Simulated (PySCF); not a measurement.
A PySCF script (with the pyscf-properties extension) for the NMR shieldings of `InChI=1S/C5H9BrOSi/c1-3-5(7)4(2)8-6/h3-4H,1,8H2,2H3/t4-/m0/s1`, on a GFN2-xTB geometry:

```python
import basis_set_exchange as bse
import numpy as np
from pyscf import gto, dft
from pyscf.prop import nmr

atoms = """
C    -3.046492    0.061564    0.064253
C    -1.835185   -0.467831   -0.069344
C    -0.633012    0.372677   -0.119495
O    -0.667500    1.593240   -0.078306
C     0.713084   -0.264480   -0.237056
C     1.032636   -1.173960    0.950416
Si    1.804381    1.300714   -0.353006
Br    3.883727    0.513139   -0.603711
H    -3.940788   -0.537086    0.094605
H    -3.163948    1.130594    0.147358
H    -1.685497   -1.534275   -0.156784
H     0.743168   -0.870519   -1.149718
H     2.050925   -1.549933    0.866181
H     0.358865   -2.028530    0.992501
H     0.945562   -0.624409    1.886573
H     1.861338    2.028372    0.900771
H     1.571736    2.062753   -1.565309
"""
names = dict.fromkeys(["C", "O", "Si", "Br", "H"], "pcSseg-1")
basis = {el: gto.basis.parse(bse.get_basis(n, elements=[el], fmt="nwchem")) for el, n in names.items()}
mol = gto.M(atom=atoms, basis=basis, charge=0, verbose=0)
mf = dft.RKS(mol, xc="PBE0")
mf.grids.level = 2
mf.grids.alignment = dft.numint.BLKSIZE   # the property module wants whole blocks of grid points
mf.conv_tol = 1e-9
mf.kernel()

calc = nmr.RKS(mf)   # GIAO
C = mf.mo_coeff
Co = C[:, mf.mo_occ > 0]
resp = mf.gen_response(singlet=True, hermi=2)
def vind(x):   # induced exchange potential for any number of trial vectors
    d = np.einsum("pi,xij,qj->xpq", C, 2 * x.reshape(-1, C.shape[1], Co.shape[1]), Co, optimize=True)
    return np.einsum("xpq,pi,qj->xij", resp(d - d.transpose(0, 2, 1)), C, Co, optimize=True).ravel()
mo1, _ = nmr.rhf.solve_mo1(calc, with_cphf=vind)
sigma = calc.kernel(mo1)
for i, s in enumerate(sigma):   # ppm
    print("%2d %-2s %9.2f" % (i, mol.atom_pure_symbol(i), np.trace(s) / 3))
```

Question: Give the expected output.

Answer: 
```
 0 C      43.88
 1 C      50.09
 2 C     -28.10
 3 O    -269.12
 4 C     140.32
 5 C     173.38
 6 Si    379.77
 7 Br   2774.57
 8 H      25.38
 9 H      24.51
10 H      24.83
11 H      29.36
12 H      29.70
13 H      30.10
14 H      30.82
15 H      26.45
16 H      26.24
```

These numbers come from an equivalent density-fitted implementation of the same equations, which agrees with the script to about 0.01 ppm for H and up to a few tenths of a ppm for heavy atoms, so last digits may differ.

Relativistic effects, spin–orbit coupling among them, are left out; they matter for Br and for the light atoms bonded to it.

Size and cost of the density-fitted run: 212 basis functions, 76 s wall time on 1 thread of an Arm Neoverse N1, shared host; peak memory 1.1 GiB.
